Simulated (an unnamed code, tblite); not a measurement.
Removing and adding an electron: Cu(CO)(NH2) (CH₂CuNO). Total charge 0; singlet. Geometry: B3LYP-D4/def2-SVP. The unnamed code, gas phase; energy differences of separate SCF runs; the oxidised species was run as a doublet alone; the reduced species was run as a doublet alone.

Cartesian coordinates in Å:
```
Cu 0.304 -0.003 -0.008
C 2.039 0.473 -0.138
O 3.119 0.822 -0.227
N -1.425 -0.474 0.120
H -1.995 -0.275 0.939
H -2.042 -0.543 -0.686
```

The xTB rows come from tblite. Correlated methods freeze 12 core orbitals.

```
               level  −HOMO (eV)  vertical IE (eV)  −LUMO (eV)  vertical EA (eV)  HOMO–LUMO gap (eV)  IE − EA (eV)                       remarks
            GFN1-xTB       10.32             13.64        8.72              5.17                1.60          8.46                             –
            GFN2-xTB        9.65             13.37        8.25              4.32                1.40          9.05                             –
       HF/def2-TZVPP           –              5.96           –                 –                   –             –                             –
    PBE-D4/def2-TZVP        4.82              8.13        2.87                 –                1.95             –                             –
   PBE-D4/def2-TZVPD        5.01                 –        3.02              0.10                1.99             –  HOMO above zero (-1 doublet)
 r2SCAN-D4/def2-TZVP        4.99              7.96        2.74                 –                2.25             –                             –
r2SCAN-D4/def2-TZVPD        5.15                 –        2.86              0.14                2.29             –  HOMO above zero (-1 doublet)
   PBE0-D4/def2-TZVP        5.78              7.85        2.00                 –                3.78             –                             –
  PBE0-D4/def2-TZVPD        5.95                 –        2.15              0.16                3.80             –  HOMO above zero (-1 doublet)
      MP2/def2-TZVPP           –              8.15           –                 –                   –             –                             –
     CCSD/def2-TZVPP           –              7.57           –                 –                   –             –                             –
  CCSD(T)/def2-TZVPP           –              7.80           –                 –                   –             –                             –
```

   A HOMO above zero means that the electron is unbound at that level or that self-interaction error raises the level; the energy of removing that electron tells which. Raw xTB energy differences between charge states are shifted by several eV; the methods need an empirical correction for them.

Timing (inputs of 6 atoms), wall time on Arm Neoverse V2: PBE-D4/def2-TZVP single point in the unnamed code (2 runs), 1.5 to 2 s each on 4 threads; PBE0-D4/def2-TZVP single point in the unnamed code (2 runs), 1.6 to 2.7 s each on 4 threads; r2SCAN-D4/def2-TZVP single point in the unnamed code (2 runs), 2.6 to 5.5 s each on 4 threads; r2SCAN-D4/def2-TZVPD single point in the unnamed code (2 runs), 3.3 to 7.5 s each on 4 threads; PBE0-D4/def2-TZVPD single point in the unnamed code (2 runs), 2.2 to 9 s each on 4 threads. The times give a sense of scale, and aren't a controlled comparison. The hosts were shared with other jobs. The unnamed code was a development build.
